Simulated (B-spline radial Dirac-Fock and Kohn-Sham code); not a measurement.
f′ and f″ of Am, 1 keV to 5.4147 keV

Level of theory: the dispersion relation over Dirac-Hartree-Slater subshell photoionisation cross sections, with the Kissel-Pratt high-energy constant (isolated atom, no bound-bound lines or fine structure); an atomic code on a B-spline grid. The forward scattering factor is f₀ + f′ + i f″.

Input of the calculation (task.json; shells as n, l, electrons):

```json
{"items": [{
  "Z": 95,
  "q": 0,
  "cfg": [[1, 0, 2], [2, 0, 2], [2, 1, 6], [3, 0, 2], [3, 1, 6], [3, 2, 10], [4, 0, 2], [4, 1, 6], [4, 2, 10], [4, 3, 14], [5, 0, 2], [5, 1, 6], [5, 2, 10], [5, 3, 7], [6, 0, 2], [6, 1, 6], [7, 0, 2]],
  "A": 243,
  "rrms": 5.9048,
  "do": "dispersion",
  "hv": [1000.0, 1202.0, 1253.6, 1486.9, 2000.0, 2073.0, 2237.0, 2371.0, 2984.4, 4000.0, 4510.9, 4641.0, 5125.0, 5414.7, 5848.0, 6000.0, 6403.9, 6588.0, 6930.3, 6937.0, 8047.8, 9251.7, 9716.0, 11540.0, 12000.0, 12210.0, 12330.0, 15000.0, 17479.3, 21120.0, 22162.9, 23300.0, 23600.0, 24209.8, 29280.0, 30000.0, 36220.0, 39310.0, 40000.0, 40490.0, 50610.0, 57910.0, 58250.0, 68840.0],
  "edges": {"K": 124982.0, "L1": 23808.0, "L2": 22952.0, "L3": 18510.0, "M1": 6133.0, "M2": 5739.0, "M3": 4698.0, "M4": 4096.0, "M5": 3890.0, "N1": 1620.0, "N2": 1438.0, "N3": 1165.0, "N4": 880.0, "N5": 829.0, "N6": 461.0, "N7": 446.0, "O1": 365.0, "O2": 298.0, "O3": 219.0, "O4": 116.0, "O5": 106.0}
}]}
```

Run with: `python xray2_run.py task.json out`

Edges near this range: M1 6133.0 eV, M2 5739.0 eV, M3 4698.0 eV, M4 4096.0 eV, M5 3890.0 eV, N1 1620.0 eV, N2 1438.0 eV, N3 1165.0 eV, N4 880.0 eV, N5 829.0 eV.

| hν (eV) | λ (Å) | f′ (e) | f″ (e) |
| --- | --- | --- | --- |
| 1000 | 12.40 | -43.072 | 41.713 |
| 1202 | 10.31 | -35.261 | 38.610 |
| 1253.6 | 9.890 | -33.093 | 37.242 |
| 1486.9 | 8.338 | ? | ? |
| 2000 | 6.199 | -21.943 | 23.955 |
| 2073 | 5.981 | -21.597 | 23.002 |
| 2237 | 5.542 | -21.074 | 21.069 |
| 2371 | 5.229 | -20.861 | 19.678 |
| 2984.4 | 4.154 | -21.724 | 14.885 |
| 4000 | 3.100 | -33.854 | 24.124 |
| 4510.9 | 2.749 | -20.992 | 28.160 |
| 4641 | 2.671 | -20.792 | 26.915 |
| 5125 | 2.419 | -13.680 | 27.131 |
| 5414.7 | 2.290 | -11.754 | 24.959 |

**Question.** What are f′ and f″ at Al Kα (taken as 1486.9 eV)?

**Answer.** f′ = -27.526 and f″ = 32.136 electrons. By the optical theorem f″ corresponds to a photoabsorption cross section 2 rₑ λ f″ = 1.51e+06 b.
